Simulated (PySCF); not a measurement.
Isomers of C4H4FOP.

All values: PBE0/pcSseg-1 (PySCF) at GFN2-xTB geometries, gas phase, one conformer each.

(1) Rank by dipole moment, highest first.
A. `c1(oc(cp1)C)F`
B. `Cc1ocpc1F`
C. `Cc1pcoc1F`
D. `Cc1oc(F)cp1`
E. `Cc1coc(F)p1`

(2) Rank by HOMO–LUMO gap, highest first.
A. `Fc1c(ocp1)C`
B. `CC1=COC(F)=P1`
C. `CC1=PC=C(F)O1`

(3) Rank by the lowest IAO charge on any atom, lowest value first.
A. `Cc1pcoc1F`
B. `CC1=C(F)P=CO1`
C. `CC1=PC=C(F)O1`

## Answers

(1) A (2.77 D), E (2.48 D), B (1.96 D), D (1.09 D), C (0.47 D).

(2) B (6.01 eV), A (5.84 eV), C (5.70 eV).

(3) C (-0.481 e), B (-0.437 e), A (-0.421 e).

All values together:

```
     SMILES  μ (D)  HOMO (eV)  LUMO (eV)  lowest IAO charge (e)  highest IAO charge (e)  lowest Hirshfeld charge (e)  highest Hirshfeld charge (e)
Cc1coc(F)p1   2.48      -6.81      -0.80             -0.421 (C)              +0.235 (P)                   -0.117 (C)                    +0.091 (C)
  Cc1pcoc1F   0.47      -6.91      -1.10             -0.421 (C)              +0.439 (C)                   -0.120 (C)                    +0.140 (C)
Cc1cpc(F)o1   2.77      -6.62      -0.74             -0.435 (C)              +0.261 (P)                   -0.150 (C)                    +0.085 (C)
  Cc1ocpc1F   1.96      -6.90      -1.06             -0.437 (C)              +0.284 (P)                   -0.117 (C)                    +0.057 (H)
Cc1oc(F)cp1   1.09      -6.67      -0.97             -0.481 (C)              +0.457 (C)                   -0.168 (C)                    +0.145 (C)
```

Run times: 5 timed runs behind this (PBE0/pcSseg-1 NMR shielding; inputs of 11 atoms) took 12 to 44 s of wall time each (median 19 s), on one thread of Arm Neoverse V1 or Arm Neoverse V2 (where recorded). Some hosts were shared with other jobs, which can slow a run.
